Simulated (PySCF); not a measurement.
TeAt⁺ at UHF-SCS-MP2

Computed with UHF-SCS-MP2; Te def2-SVP with ECP28, At def2-SVP with ECP60; scalar-relativistic core potentials (PySCF 2.14).

For TeAt⁺, the state is ³Σ⁻ (triplet), unpaired electrons π ↑↑ and the bond length is 2.688 Å. The harmonic wavenumber is 220 cm⁻¹ and the force constant is 2.29 mdyn/Å. The rotational constant Be is 0.02908 cm⁻¹ and the anharmonicity ωexe is 0.326 cm⁻¹. The vibration–rotation constant αe is 5.57e-05 cm⁻¹.

Correlated steps freeze 8 core orbitals. Spin–orbit coupling is left out, which matters for elements this heavy, above all for dissociation energies. The state was picked by a PBE0 search and need not be the measured ground state.
